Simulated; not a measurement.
Results of a calculation; reference values are marked as such.
The vanadium ion V17+, 6 electrons, occupied as [He] 2s2 2p1.5 3d0.5 (fractional occupations, a model configuration). Level of theory: non-relativistic Kohn-Sham, LDA (Slater exchange, Perdew-Wang correlation), spin-polarised, spherical densities, point nucleus; open shells are filled with parallel spins first (a radial shooting solver on a logarithmic mesh with Libxc functionals).

Unscreened Slater integrals over Kohn-Sham orbitals (hartree). They are taken over the spin-up orbitals.

| integral | value |
|---|---|
| F0(3d,3d) | 1.6043 |
| F2(3d,3d) | 0.83815 |
| F4(3d,3d) | 0.54442 |
| F0(3d,2p) | 2.0104 |
| F2(3d,2p) | 0.64462 |
| G1(3d,2p) | 0.61895 |
| G3(3d,2p) | 0.35870 |
| F0(3d,2s) | 1.9771 |
| G2(3d,2s) | 0.58850 |
| F0(3d,1s) | 2.0847 |
| G2(3d,1s) | 0.013179 |
| F0(2p,2p) | 3.7090 |
| F2(2p,2p) | 1.7763 |
| F0(2p,2s) | 3.3713 |
| G1(2p,2s) | 1.9028 |
| F0(2p,1s) | 5.0187 |
| G1(2p,1s) | 0.92966 |
| F0(2s,2s) | 3.1595 |
| F0(2s,1s) | 4.4212 |
| G0(2s,1s) | 0.43235 |
| F0(1s,1s) | 14.044 |

Derived for the open shells (J is the average intra-shell exchange parameter used in DFT+U). 2p: J = F2/5 = 0.3553 hartree. 3d: Racah B = F2/49 - 5 F4/441 = 0.01093 hartree, C = 35 F4/441 = 0.04321 hartree, C/B = 3.95, F4/F2 = 0.650, J = (F2 + F4)/14 = 0.09876 hartree.

Cost: the calculation behind this took 0.08 s of wall time on one thread (processor not recorded).
